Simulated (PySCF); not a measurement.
Predicted microwave data (CAM-B3LYP/def2-SVPD in PySCF (dipole) on a GFN2-xTB geometry, gas phase) for one isomer of C4H7NSi:

```
Rotational constants : A = 8048, B = 1121, C = 1001 MHz
Dipole components    : |μa| = 0.61 D, |μb| = 2.22 D, |μc| = 0.02 D
Inertial defect      : -9.02 u·Å²
κ                    : -0.97
```

Question: Which structure is it? (One computed conformer of each.)
A. `[NH2:1][SiH:2]1[CH:3]=[CH:4][CH:5]=[CH:6]1` with H–N1–Si2–C3 179° and -44°
B. `[N:1]#[C:2][CH:3]1[CH2:4][SiH2:5][CH2:6]1` with C2–C3–C4–Si5 129°, C3–C4–Si5–C6 -8°, C4–Si5–C6–C3 8°, C2–C3–C6–Si5 -129°
C. `[H]/[N:1]=[CH:2]\[CH2:3][C:4]#[C:5][SiH3:6]` with N1–C2–C3–C4 1°

Answer: C. It is [H]/N=C\CC#C[SiH3], a near-prolate asymmetric top. The candidates at the same level (rigid rotor, commonest isotopes):

| SMILES | A (MHz) | B (MHz) | C (MHz) | μa (D) | μb (D) | μc (D) | Δ (u·Å²) | point group | rotor |
| --- | --- | --- | --- | --- | --- | --- | --- | --- | --- |
| N[SiH]1C=CC=C1 | 5763 | 2482 | 1974 | 0.12 | 0.69 | 0.93 | -35.26 | C1 | asymmetric top |
| [H]/N=C\CC#C[SiH3] | 8048 | 1121 | 1001 | 0.61 | 2.22 | 0.02 | -9.02 | – | near-prolate asymmetric top |
| N#CC1C[SiH2]C1 | 7557 | 1781 | 1623 | 4.05 | 0.00 | 1.44 | -39.29 | Cs | near-prolate asymmetric top |

`N#CC1C[SiH2]C1` has C 62 % too high; `N[SiH]1C=CC=C1` has B 122 % too high. No structure here is proved a minimum.

Time and hardware: 3 timed runs behind this (TDDFT CAM-B3LYP/def2-SVPD; inputs of 13 atoms) took 22 to 27 s of wall time each, on one thread of Arm Neoverse V1 (where recorded). Some hosts were shared, so the times are rough.
